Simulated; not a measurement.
Results of a calculation; reference values are marked as such.
Initial-state core-level shifts of the californium ion Cf+ when its valence configuration changes from [Rn] 5f10 7s1. Level of theory: scalar-relativistic Kohn-Sham, SCAN, spin-unpolarised, spherical densities, finite nucleus; meta-GGA in the generalised Kohn-Sham scheme; Fermi nuclear charge, rms radius 5.84 fm (estimated from 0.836 A^(1/3) + 0.57 fm) (a radial shooting solver on a logarithmic mesh with Libxc functionals). Shifts are changes of the shell-averaged eigenvalues in eV (positive: less bound); the change of the density at the nucleus, which sets a Mossbauer isomer shift, is in e/bohr^3, on a base of 1.149e+07.

| valence | 2s | 3p | 4f | 5p | density at nucleus |
|---|---|---|---|---|---|
| 5f11 | +5.683 | +5.900 | +5.906 | +5.761 | -387 |
| 5f10 7p1 | -1.723 | -1.711 | -1.713 | -1.740 | -284 |
| 5f10 6d1 | +1.041 | +1.018 | +1.023 | +1.006 | -274 |
| 5f10.5 7s0.5 | +2.982 | +3.098 | +3.099 | +3.014 | -207 |
| 5f9 6d1 7p1 | -6.977 | -7.284 | -7.262 | -7.056 | -136 |
| 5f9.5 7s1 7p0.5 | -4.134 | -4.264 | -4.258 | -4.151 | +91 |
| 5f8 6d1 7p2 | -15.755 | -16.413 | -16.335 | -15.770 | +37 |
| 5f10 7s0.5 7p0.5 | -0.888 | -0.883 | -0.884 | -0.896 | -139 |

Cost: 9 timed runs behind this took 0.18 to 0.47 s of wall time each (median 0.19 s), on one thread (processor not recorded).
